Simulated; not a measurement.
**Molecular dynamics of C₃H₈BClS**

input.yaml

```yaml
crystal:
  periodic: [false, false, false]
  atoms:
    - { symbol: C, position_ang: [0.471757, 0.147414, 2.780403] }
    - { symbol: S, position_ang: [-0.153799, 0.708388, 1.162419] }
    - { symbol: B, position_ang: [0.338984, -0.582635, 0.112805] }
    - { symbol: C, position_ang: [0.007948, -0.552696, -1.431355] }
    - { symbol: C, position_ang: [-0.756809, 0.692246, -1.918587] }
    - { symbol: Cl, position_ang: [-1.088418, 0.63021, -3.724617] }
    - { symbol: H, position_ang: [1.556894, -0.01267, 2.753743] }
    - { symbol: H, position_ang: [-0.014321, -0.786236, 3.09072] }
    - { symbol: H, position_ang: [0.249596, 0.92141, 3.525572] }
    - { symbol: H, position_ang: [0.9258, -1.503201, 0.535086] }
    - { symbol: H, position_ang: [0.948435, -0.641128, -1.999597] }
    - { symbol: H, position_ang: [-0.574786, -1.453365, -1.686155] }
    - { symbol: H, position_ang: [-0.183679, 1.618017, -1.743133] }
    - { symbol: H, position_ang: [-1.740503, 0.784947, -1.428503] }
magnetization:
  spin_polarized: true
basis:
  gaussian: { orbitals: STO-3G }
hamiltonian:
  xc: pbe0
  dispersion: d4
md:
  timestep: 3.0
  n_steps: 40
  ensemble: nve_milne
  temperature: 700.0
  initial_velocities: maxwell_boltzmann
  seed: 860992
```

Command:

```bash
$ dft run input.yaml --threads 1 --pin off --max-ram 2048MiB --backend cpu --events-out ev --progress --plain --runs-dir out
```

It starts from a relaxed structure.

Output, in part (warnings, step lines):

```
md step     0: t =     0.00 fs  T =   700.0 K  F+E_penalty+E_count = -26963.02034886 eV  E_kin = 1.085784 eV  conserved = -26961.93456487 eV  (24 SCF iters)
[... lines left out ...]
Error: SIGTERM received: run cancelled behind 1031 evaluations of the mean field
```

The steps, from the saved trajectory:

| time (fs) | T (K) | potential energy less start (eV) | conserved less start (meV/atom) |
| --- | --- | --- | --- |
| 0.0 | 700 | 0.000 | 0.00 |
| 3.0 | 1380 | 2.298 | 239.49 |
| 6.0 | 13065 | 8.381 | 1968.62 |
| 9.0 | 18360 | 13.605 | 2928.40 |
| 12.0 | 23881 | 24.135 | 4292.26 |
| 15.0 | 79650 | 31.127 | 10970.64 |
| 18.0 | 183825 | 36.185 | 22873.84 |
| 21.0 | 52875 | 40.167 | 8649.78 |
| 24.0 | 208270 | 48.295 | 26447.15 |
| 27.0 | 143247 | 40.687 | 18807.83 |
| 30.0 | 98666 | 40.833 | 13878.79 |
| 33.0 | 184827 | 42.167 | 23520.35 |
| 36.0 | 139201 | 43.852 | 18585.56 |
| 39.0 | 97344 | 44.261 | 13977.27 |
| 42.0 | 183071 | 44.222 | 23472.56 |
| 45.0 | 139539 | 43.239 | 18579.23 |
| 48.0 | 98395 | 42.560 | 13972.23 |
| 51.0 | 184307 | 42.203 | 23465.26 |
| 54.0 | 140290 | 42.330 | 18597.47 |
| 57.0 | 98841 | 42.051 | 13985.26 |
| 60.0 | 183944 | 42.801 | 23467.73 |
| 63.0 | 139007 | 44.133 | 18584.13 |
| 66.0 | 98128 | 44.256 | 14063.76 |
| 69.0 | 182816 | 44.383 | 23455.82 |
| 72.0 | 137683 | 44.539 | 18466.40 |
| 75.0 | 99542 | 43.883 | 14193.81 |
| 78.0 | 182852 | 44.010 | 23433.11 |
| 81.0 | 137609 | 44.029 | 18421.79 |
| 84.0 | 100463 | 43.342 | 14257.20 |
| 87.0 | 182399 | 43.653 | 23357.42 |
| 90.0 | 137199 | 44.320 | 18397.22 |
| 93.0 | 99734 | 44.588 | 14265.34 |
| 96.0 | 183632 | 43.535 | 23485.63 |
| 99.0 | 137444 | 43.515 | 18366.82 |

The calculation hadn't finished when its time ran out. The conserved energy changed by up to 26000 meV per atom, so the integration failed: the time step of 3 fs is too long for the fastest motions that this run met, and the later frames carry no physical meaning.

Parted: C1–S2 1.82 → 6.74 Å, C1–H7 1.10 → 115.47 Å, C1–H8 1.10 → 67.90 Å, C1–H9 1.10 → 45.22 Å, B3–H10 1.17 → 26.17 Å, C4–H11 1.10 → 49.41 Å. Joined: B3–C5 2.64 → 1.63 Å. It ends as C + C2BClS + H + H + H + H + H + H + H + H. Pairs count as bonded within 1.25 times the sum of covalent radii (0.12 Å more for H–H).

Last frame:

```xyz
14
Properties=species:S:1:pos:R:3
C -5.884 -0.326 2.633
S -0.288 2.070 -0.264
B -0.088 0.901 -1.267
C -0.770 -0.504 -1.648
C -0.968 0.421 -2.553
Cl -0.942 0.521 -4.168
H 106.546 -26.005 8.489
H -26.568 -40.153 53.592
H -2.316 34.396 31.379
H 12.291 -20.233 7.959
H 38.910 -18.395 -25.032
H 0.302 -7.554 -2.803
H 10.761 26.685 6.018
H -47.581 3.113 11.087
```

The run took 9.2 min on 1 thread of Arm Neoverse V2 (shared host), peak memory 0.23 GiB.
